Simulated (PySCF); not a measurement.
C₇H₇NO₂.
Numbering: `[CH3:1][O:2][C:3](=[O:4])[c:5]1[cH:6][cH:7][cH:8][n:9][cH:10]1` (hydrogens: H11, H12, H13 on C1; H14 on C6; H15 on C7; H16 on C8; H17 on C10)

Cartesian coordinates in Å at the PBE0-D3(BJ)/def2-SVP level; atoms count from 1:
```xyz
17
C7H7NO2 angstrom
C      3.2668   -0.2144    0.5828
O      1.8886   -0.5223    0.4722
C      1.0729    0.5163    0.2716
O      1.4566    1.6555    0.1837
C     -0.3514    0.1057    0.1696
C     -1.3133    1.0865   -0.0829
C     -2.6442    0.7020   -0.1771
C     -2.9557   -0.6490   -0.0115
N     -2.0476   -1.5915    0.2308
C     -0.7746   -1.2209    0.3171
H      3.7714   -1.1500    0.8495
H      3.6579    0.1675   -0.3723
H      3.4370    0.5491    1.3555
H     -0.9927    2.1245   -0.1988
H     -3.4327    1.4308   -0.3749
H     -3.9975   -0.9840   -0.0792
H     -0.0373   -2.0050    0.5148
```

Computed, not measured: PySCF, PBE0-D3(BJ)/def2-SVP geometry optimisation, gas phase.

Take the most abundant isotopes and a rigid rotor. The values belong to one conformer with, in the numbering `[CH3:1][O:2][C:3](=[O:4])[c:5]1[cH:6][cH:7][cH:8][n:9][cH:10]1`, C1–O2–C3–O4 0°, O2–C3–C5–C6 -178°.

Problem. Give the principal moments of inertia and the rotational constants in cm⁻¹.

Solution. Ia = 141.21, Ib = 589.72, Ic = 727.64 u·Å²; 505379 MHz·u·Å²/I gives 3579, 857.0 and 694.5 MHz, that is A = 0.11938, B = 0.02859, C = 0.02317 cm⁻¹.

Problem. What kind of rotor is it?

Solution. An asymmetric top. Ray's parameter κ = (2B − A − C)/(A − C) = -0.887; −1 is the prolate and +1 the oblate limit.

Problem. Is it planar, by Δ = Ic − Ia − Ib?

Solution. Not planar: Δ = Ic − Ia − Ib = -3.29 u·Å². For a rigid frame Δ = −2 Σ m c², so Σ m c² = 1.64 u·Å² lies off the ab plane: 1.61 from hydrogen and 0.04 from heavier atoms. The atom farthest from that plane is 0.95 Å away.

Problem. Give the other two planar moments, Paa and Pbb, and the rms extents of the mass along the axes.

Solution. Paa = Σ m a² = (Ib + Ic − Ia)/2 = 588.07 and Pbb = Σ m b² = (Ia + Ic − Ib)/2 = 139.57 u·Å². With the mass M = 137.05 u, the rms extents √(P/M) along a, b and c are 2.07, 1.01, 0.11 Å.

Problem. Where do the levels up to J = 5 lie, in MHz?

Solution. Above 0(0,0):
J = 1: 1(0,1) 1552, 1(1,1) 4273, 1(1,0) 4436
J = 2: 2(0,2) 4648, 2(1,2) 7214, 2(1,1) 7701, 2(2,1) 15867, 2(2,0) 15874
J = 3: 3(0,3) 9274, 3(1,3) 11621, 3(1,2) 12595, 3(2,2) 20522, 3(2,1) 20557, 3(3,1) 34542, 3(3,0) 34542
J = 4: 4(0,4) 15410, 4(1,4) 17488, 4(1,3) 19111, 4(2,3) 26722, 4(2,2) 26827, 4(3,2) 40761, 4(3,1) 40763, 4(4,1) 60371, 4(4,0) 60371
J = 5: 5(0,5) 23031, 5(1,5) 24811, 5(1,4) 27242, 5(2,4) 34464, 5(2,3) 34706, 5(3,3) 48541, 5(3,2) 48547, 5(4,2) 68144, 5(4,1) 68144, 5(5,1) 93358, 5(5,0) 93358
Those of J = 1 are B + C, A + C and A + B.

Problem. Which types of transition are allowed, and where do some lines up to J = 3 fall?

Solution. The dipole components are |μa| = 0.47 D, |μb| = 0.22 D, |μc| = 0.06 D. Intensities carry the squares of the components, which stand as 1.00 : 0.21 : 0.02 (a : b : c). Some lines, for components of 0.1 D or more:

| type | branch | J(Ka,Kc) | MHz | lower level (cm⁻¹) |
| --- | --- | --- | --- | --- |
| b | R | 2(0,2) ← 1(1,1) | 374 | 0.143 |
| a | Q | 2(1,1) ← 2(1,2) | 487 | 0.241 |
| a | Q | 3(1,2) ← 3(1,3) | 974 | 0.388 |
| a | R | 1(0,1) ← 0(0,0) | 1552 | 0.000 |
| b | R | 3(0,3) ← 2(1,2) | 2060 | 0.241 |
| b | Q | 1(1,0) ← 1(0,1) | 2884 | 0.052 |
| a | R | 2(1,2) ← 1(1,1) | 2941 | 0.143 |
| a | R | 2(0,2) ← 1(0,1) | 3096 | 0.052 |
| a | R | 2(1,1) ← 1(1,0) | 3266 | 0.148 |
| b | Q | 3(1,2) ← 3(0,3) | 3321 | 0.309 |
| b | R | 1(1,1) ← 0(0,0) | 4273 | 0.000 |
| a | R | 3(1,3) ← 2(1,2) | 4407 | 0.241 |
| a | R | 3(0,3) ← 2(0,2) | 4626 | 0.155 |
| a | R | 3(2,2) ← 2(2,1) | 4655 | 0.529 |
| a | R | 3(1,2) ← 2(1,1) | 4894 | 0.257 |
| b | R | 2(1,2) ← 1(0,1) | 5663 | 0.052 |
| b | R | 3(1,3) ← 2(0,2) | 6973 | 0.155 |
| b | Q | 3(2,1) ← 3(1,2) | 7962 | 0.420 |
| b | Q | 2(2,1) ← 2(1,2) | 8653 | 0.241 |
| b | Q | 3(2,2) ← 3(1,3) | 8901 | 0.388 |
| b | R | 2(2,1) ← 1(1,0) | 11431 | 0.148 |
| b | R | 3(2,2) ← 2(1,1) | 12820 | 0.257 |
| b | R | 3(2,1) ← 2(1,2) | 13343 | 0.241 |
| b | Q | 3(3,0) ← 3(2,1) | 13985 | 0.686 |
| b | Q | 3(3,1) ← 3(2,2) | 14020 | 0.685 |
| b | R | 3(3,1) ← 2(2,0) | 18668 | 0.530 |
| b | R | 3(3,0) ← 2(2,1) | 18675 | 0.529 |

Not checked by PBE0-D3(BJ)/def2-SVP frequencies. Constants of a rigid frame at the computed geometry: no zero-point averaging, no centrifugal distortion. A rigid rotor knows nothing of internal rotation, which can split or shift real lines. Quadrupole hyperfine structure (14N) is left out.

Cost: the PBE0-D3(BJ)/def2-SVP geometry optimisation behind this (17 atoms in its input) took 2.5 min of wall time on one thread (processor not recorded).
